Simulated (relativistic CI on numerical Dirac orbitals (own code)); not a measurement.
Ions with 23 electrons, Bi LXI to No LXXX

Computed by Dirac-Coulomb-Breit CI, KLI orbitals optimised for each configuration, model QED (radiative potential, 1s self-energy scaled to tabulated hydrogen-like ionisation energies), unscaled Slater integrals (own radial code, finite nucleus).

CI space (outside the closed core [Ne]): 3s2 3p6 3d5, 3s2 3p6 3d3 4s2, 3s2 3p5 3d6, 3s2 3p4 3d7, 3s 3p6 3d6, 3s2 3p6 3d4 4s, 3s2 3p6 3d4 4p. Levels of other configurations are missing.

Energies above each ion's lowest level, in eV. Levels are followed by their leading LS label, which can pass from one level to another where the coupling changes.

```
       Ion  3s2 3p6 3d5 2D_5/2  3s2 3p6 3d5 6S_5/2  3s2 3p6 3d5 4G_7/2  3s2 3p6 3d5 2H_11/2  3s2 3p6 3d5 4D_3/2
    Bi LXI                   0              107.96              121.14                122.3              123.66
  At LXIII                   0              122.14              135.56               136.61              138.28
   Rn LXIV                   0              129.72              143.25               144.23              146.08
    Fr LXV                   0              137.62              151.27               152.19               154.2
   Ra LXVI                   0              145.87              159.64               160.49              162.68
  Ac LXVII                   0              154.47              168.35               169.13               171.5
 Th LXVIII                   ?                   ?                   ?                    ?                   ?
   Pa LXIX                   0              172.78              186.89               187.51              190.26
  Cm LXXIV                   0              225.46              240.12                240.3              244.09
   Bk LXXV                   0              237.27              252.04               252.11              256.13
  Cf LXXVI                   0              249.53              264.41               264.38              268.63
 Es LXXVII                   0              262.25              277.24                277.1              281.59
Fm LXXVIII                   0              275.45              290.54               290.29              295.02
  Md LXXIX                   0              289.14              304.33               303.97              308.94
   No LXXX                   0              303.33              318.62               318.13              323.37
```

Problem. Fill in the row of Th LXVIII.

Solution. 3s2 3p6 3d5 2D_5/2 0, 3s2 3p6 3d5 6S_5/2 163.44, 3s2 3p6 3d5 4G_7/2 177.43, 3s2 3p6 3d5 2H_11/2 178.14, 3s2 3p6 3d5 4D_3/2 180.69 (eV).

The lowest level keeps the configuration 3s2 3p6 3d5 and J = 5/2 throughout.

Between Z = 99 and 102 the energy of 3s2 3p6 3d5 6S_5/2 follows a local power law Z^4.9. For orientation: electrostatic splittings inside a shell grow about linearly with the screened charge, excitations that change n as its square, and fine structure as its fourth power; written in Z itself the exponents are larger, since the screened charge grows faster in proportion.

Time and hardware: 15 timed runs behind this took 0.33 to 0.5 s of wall time each (median 0.43 s), on one thread (processor not recorded).
